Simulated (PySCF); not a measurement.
C$_{6}$H$_{7}$, charge +1, singlet, geometry from GFN2-xTB (a state made from the parent by changing its charge); PySCF with MP2/STO-3G.

This input is right and runs as meant.

PySCF was given this input:
```python
from pyscf import gto, scf, mp

mol = gto.M(
    atom='''
C    -0.789873   -1.141590    0.061111
C     0.560465   -1.293670    0.225611
C     1.400359   -0.175516    0.172869
C     0.895398    1.111198   -0.045890
C    -0.450240    1.297022   -0.214199
C    -1.376177    0.172485   -0.169884
H    -1.450613   -1.996343    0.099420
H     0.986287   -2.271178    0.396334
H     2.465457   -0.309012    0.304351
H     1.574218    1.950253   -0.080250
H    -0.854305    2.285233   -0.383953
H    -2.169519    0.366911    0.573583
H    -1.991117    0.154568   -1.087197
''',
    basis='sto-3g',
    charge=1,
    spin=0,
    verbose=3,
)

mf = scf.RHF(mol)
mf.kernel()

pt = mp.MP2(mf)
pt.kernel()
print('E(MP2) = %.10f' % pt.e_tot)
mf.analyze()
```

It converges to -228.59629 Eh.

Edit:
```diff
     spin=0,
+    unit='Bohr',
 )
```

**Question.** Predict the outcome of the edited job.

**Answer.** unit='Bohr' was typed over coordinates in ångström. The run ends without an error, but with the wrong result: -212.13957 Eh against -228.59629 Eh for the correct input (16.46 Eh). Signs: nuclear repulsion 400.88 Eh in place of 212.14 Eh; MP2 correlation energy -0.1641 Eh in place of -0.3392 Eh.

Edit:
```diff
     basis='sto-3g',
-    charge=1,
     spin=0,
```

**Question.** Predict the outcome of the edited job.

**Answer.** The charge was left out. The run stops with an error: `RuntimeError: Electron number 43 and spin 0 are not consistent`.

Edit:
```diff
     atom='''
-C    -0.789873   -1.141590    0.061111
-C     0.560465   -1.293670    0.225611
-C     1.400359   -0.175516    0.172869
-C     0.895398    1.111198   -0.045890
-C    -0.450240    1.297022   -0.214199
-C    -1.376177    0.172485   -0.169884
-H    -1.450613   -1.996343    0.099420
-H     0.986287   -2.271178    0.396334
-H     2.465457   -0.309012    0.304351
-H     1.574218    1.950253   -0.080250
-H    -0.854305    2.285233   -0.383953
-H    -2.169519    0.366911    0.573583
-H    -1.991117    0.154568   -1.087197
+C    -0.78987311   -1.14159049    0.06111148
+C     0.56046502   -1.29367047    0.22561054
+C     1.40035903   -0.17551598    0.17286881
+C     0.89539825    1.11119779   -0.04588995
+C    -0.45024024    1.29702185   -0.21419859
+C    -1.37617678    0.17248506   -0.16988361
+H    -1.45061302   -1.99634301    0.09942031
+H     0.68821149   -1.58692263    0.27682754
+H     2.46545691   -0.30901153    0.30435096
+H     1.57421795    1.95025323   -0.08024965
+H    -0.85430503    2.28523317   -0.38395338
+H    -2.16951941    0.36691078    0.57358255
+H    -1.99111696    0.15456846   -1.08719675
 ''',
```

**Question.** What happens when this is run?

**Answer.** Atom 8 was placed far too close to atom 2. The run ends without an error, but with the wrong result: -225.46950 Eh against -228.59629 Eh for the correct input (3.13 Eh). Signs: nuclear repulsion 220.88 Eh in place of 212.14 Eh; MP2 correlation energy -0.3195 Eh in place of -0.3392 Eh.

Edit:
```diff
 mf = scf.RHF(mol)
+mf.max_cycles = 200
+mf.conv_tol = 1e-2
 mf.kernel()
```

**Question.** What happens when this is run?

**Answer.** mf.max_cycles is no attribute (max_cycle is), and conv_tol is loose. The run ends without an error, but with the wrong result: -228.59769 Eh against -228.59629 Eh for the correct input (-0.87 kcal/mol). Signs: MP2 correlation energy -0.3407 Eh in place of -0.3392 Eh.
